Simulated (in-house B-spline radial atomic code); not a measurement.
# Ionising Cm⁴⁺ with different functionals

Computed with a B-spline radial code for spherical atoms: scalar-relativistic (spin-free X2C) Hamiltonian, Fermi nucleus of rms radius 5.81532 fm, spin-polarised at highest spin, spherical fractional occupations for the functionals, the average over the highest-spin determinants for Hartree-Fock. The ionisation energy is the difference of two self-consistent energies, [Rn] 5f6 → [Rn] 5f5, without Breit or QED terms; ε is the level of the shell that loses the electron (its least bound occupied spin orbital). There is no spin-orbit coupling in this Hamiltonian.

Hybrids are left out here: with spherical fractional occupations of an open shell their exact exchange keeps a self-interaction that integer-occupation calculations don't have.

```json
{"method": "Hartree-Fock", "rung": "Hartree-Fock", "ΔSCF (eV)": "53.69", "-ε(5f) (eV)": "55.98"}
{"method": "LDA VWN5", "rung": "LDA", "ΔSCF (eV)": "55.85", "-ε(5f) (eV)": "47.64"}
{"method": "LDA PW92", "rung": "LDA", "ΔSCF (eV)": "55.84", "-ε(5f) (eV)": "47.63"}
{"method": "LDA exchange-only", "rung": "LDA", "ΔSCF (eV)": "54.25", "-ε(5f) (eV)": "46.09"}
{"method": "PBE", "rung": "GGA", "ΔSCF (eV)": "?", "-ε(5f) (eV)": "?"}
{"method": "PBEsol", "rung": "GGA", "ΔSCF (eV)": "55.71", "-ε(5f) (eV)": "47.50"}
{"method": "BLYP", "rung": "GGA", "ΔSCF (eV)": "55.38", "-ε(5f) (eV)": "47.18"}
{"method": "RPBE", "rung": "GGA", "ΔSCF (eV)": "?", "-ε(5f) (eV)": "?"}
{"method": "PW91", "rung": "GGA", "ΔSCF (eV)": "55.75", "-ε(5f) (eV)": "47.55"}
{"method": "BP86", "rung": "GGA", "ΔSCF (eV)": "55.73", "-ε(5f) (eV)": "47.53"}
{"method": "AM05", "rung": "GGA", "ΔSCF (eV)": "55.71", "-ε(5f) (eV)": "47.50"}
{"method": "OLYP", "rung": "GGA", "ΔSCF (eV)": "56.19", "-ε(5f) (eV)": "47.93"}
{"method": "TPSS", "rung": "meta-GGA", "ΔSCF (eV)": "55.65", "-ε(5f) (eV)": "47.45"}
{"method": "SCAN", "rung": "meta-GGA", "ΔSCF (eV)": "55.69", "-ε(5f) (eV)": "47.50"}
{"method": "r2SCAN", "rung": "meta-GGA", "ΔSCF (eV)": "55.98", "-ε(5f) (eV)": "47.79"}
{"method": "revTPSS", "rung": "meta-GGA", "ΔSCF (eV)": "55.66", "-ε(5f) (eV)": "47.45"}
```

(1) What does PBE give?

(2) What does RPBE give?

(3) How do they compare with the NIST value?

Answers

(1) ΔSCF 55.70 eV, and -ε(5f) = 47.49 eV.

(2) ΔSCF 55.67 eV, and -ε(5f) = 47.46 eV.

(3) NIST lists 51 eV ± 1.9 (tabulated theory, ground level to ground level). Errors run from +2.69 to +5.19 eV. The correlated functionals all miss on the same side by more than they spread, so the cause is common to them (spin-orbit coupling, Breit-QED terms, multiplet and fine-structure energies, or a listed next ion that isn't the cheapest removal here) and closeness doesn't rank the functionals. Hartree-Fock also lacks correlation.

Cost: 16 timed runs behind this took 0.51 to 1 s of wall time each (median 0.57 s), on one thread (processor not recorded).
